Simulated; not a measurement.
Values are calculated unless marked as measured or tabulated.
Am XLVI, 50 electrons, occupied as [Kr] 4d10 4f4. Code: a radial shooting solver on a logarithmic mesh with Libxc functionals. Model: Dirac Kohn-Sham, BLYP, spin-unpolarised, spherical densities, finite nucleus; open shells fill j = l - 1/2 first; Fermi nuclear charge, rms radius 5.9048 fm.

Unscreened Slater integrals over Kohn-Sham orbitals (hartree). Large and small components are both included. Empty in this configuration: 4f7/2.

\begin{tabular}{lr}
integral & value \\ \hline
F0(4f5/2,4f5/2) & 3.1395 \\
F2(4f5/2,4f5/2) & 1.6778 \\
F4(4f5/2,4f5/2) & 1.0990 \\
F0(4f5/2,4d5/2) & 2.9539 \\
F2(4f5/2,4d5/2) & 1.4589 \\
F4(4f5/2,4d5/2) & 0.94297 \\
G1(4f5/2,4d5/2) & 1.4471 \\
G3(4f5/2,4d5/2) & 1.0082 \\
G5(4f5/2,4d5/2) & 0.74369 \\
F0(4f5/2,4d3/2) & 2.9989 \\
F2(4f5/2,4d3/2) & 1.4910 \\
G1(4f5/2,4d3/2) & 1.5288 \\
G3(4f5/2,4d3/2) & 1.0559 \\
F0(4f5/2,4p3/2) & 2.9374 \\
F2(4f5/2,4p3/2) & 1.4596 \\
G2(4f5/2,4p3/2) & 1.1087 \\
G4(4f5/2,4p3/2) & 0.82260 \\
F0(4f5/2,4f7/2) & 3.1195 \\
F2(4f5/2,4f7/2) & 1.6701 \\
F4(4f5/2,4f7/2) & 1.0947 \\
G2(4f5/2,4f7/2) & 1.6499 \\
G4(4f5/2,4f7/2) & 1.0820 \\
G6(4f5/2,4f7/2) & 0.79348 \\
F0(4d5/2,4d5/2) & 2.8494 \\
F2(4d5/2,4d5/2) & 1.4486 \\
F4(4d5/2,4d5/2) & 0.98511 \\
F0(4d5/2,4d3/2) & 2.8876 \\
F2(4d5/2,4d3/2) & 1.4631 \\
G2(4d5/2,4d3/2) & 1.4500 \\
G4(4d5/2,4d3/2) & 0.98656 \\
F0(4d5/2,4p3/2) & 2.8335 \\
F2(4d5/2,4p3/2) & 1.4448 \\
G1(4d5/2,4p3/2) & 1.7824 \\
G3(4d5/2,4p3/2) & 1.1442 \\
F0(4d5/2,4f7/2) & 2.9377 \\
F2(4d5/2,4f7/2) & 1.4601 \\
F4(4d5/2,4f7/2) & 0.94676 \\
G1(4d5/2,4f7/2) & 1.4660 \\
G3(4d5/2,4f7/2) & 1.0210 \\
G5(4d5/2,4f7/2) & 0.75306 \\
F0(4d3/2,4d3/2) & 2.9281 \\
F2(4d3/2,4d3/2) & 1.4817 \\
F0(4d3/2,4p3/2) & 2.8704 \\
F2(4d3/2,4p3/2) & 1.4556 \\
G1(4d3/2,4p3/2) & 1.7640 \\
G3(4d3/2,4p3/2) & 1.1371 \\
F0(4d3/2,4f7/2) & 2.9818 \\
F2(4d3/2,4f7/2) & 1.4911 \\
G3(4d3/2,4f7/2) & 1.0550 \\
G5(4d3/2,4f7/2) & 0.77517 \\
F0(4p3/2,4p3/2) & 2.8264 \\
F2(4p3/2,4p3/2) & 1.4637 \\
F0(4p3/2,4f7/2) & 2.9219 \\
F2(4p3/2,4f7/2) & 1.4616 \\
G2(4p3/2,4f7/2) & 1.1225 \\
G4(4p3/2,4f7/2) & 0.83199 \\
F0(4f7/2,4f7/2) & 3.1000 \\
F2(4f7/2,4f7/2) & 1.6632 \\
F4(4f7/2,4f7/2) & 1.0910 \\
F6(4f7/2,4f7/2) & 0.80015 \\
\end{tabular}

Timing: the run behind this took 0.12 s (wall time) on one thread (processor not recorded).
